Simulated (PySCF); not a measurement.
Species: C₃H₇FSi (charge +1 and doublet state).
SMILES with atom numbers: `[CH2+:1][CH:2][CH2:3][SiH2:4][F:5]` (hydrogens: H6, H7 on C1; H8 on C2; H9, H10 on C3; H11, H12 on Si4)

Cartesian coordinates in Å at the GFN2-xTB level; atoms count from 1:
```
atom  x, y, z in Å
C1    -1.7840    0.5436    0.6224
C2    -0.8974   -0.4604    0.3890
C3    -0.0459   -0.5082   -0.7598
Si4    1.7824    0.2797   -0.1897
F5     2.0590   -0.5726    1.1201
H6    -2.5040    0.4807    1.4229
H7    -1.8266    1.4240   -0.0016
H8    -0.8274   -1.2803    1.0937
H9    -0.3559    0.1174   -1.5916
H10    0.2416   -1.5113   -1.0630
H11    1.5096    1.6497    0.1933
H12    2.6497   -0.1629   -1.2618
```

The hyperfine couplings belong to this conformer and change with its torsions.

The calculation used UKS B3LYP, pcH-1 on C F H Si, non-relativistic, mean-field spin-orbit, GIAO (PySCF). Isolated species at its GFN2-xTB geometry (one conformer only). Couplings are sensitive to structure, and on GFN2-xTB geometries they can be far from those on DFT ones, by a factor of two or more for some ions and for spin on atoms past the first row. No stability test was run, so a lower SCF solution isn't excluded.

Largest spin populations (Mulliken): C1 (+0.58), C3 (+0.22), Si4 (+0.10) and C2 (+0.08). The angles at C1 add up to 360.0°, so it is planar.

Question: Find Q in a(H) = Q·ρ(C) for the protons on the planar carbons that carry spin.

Answer: 
```tsv
H	C	ρ(C)	a(H) (G)	a/ρ (G)
H6	C1	+0.584	-12.06	-20.7
H7	C1	+0.584	-11.70	-20.0
```

These protons share one ρ (within 0.01), so their mean ratio, Q = -20.3 G, is no test of linearity.

Couplings in gauss use g_iso = 2.0032.

The SMILES draws the unpaired electron on C2; the largest computed Mulliken spin population is on C1 (0.58 against 0.08).

The PySCF run behind this (12 atoms in its input) needed 33 s on one thread of Arm Neoverse V2, with a peak memory of 0.8 GiB. The host was shared with other jobs, which can slow a run.
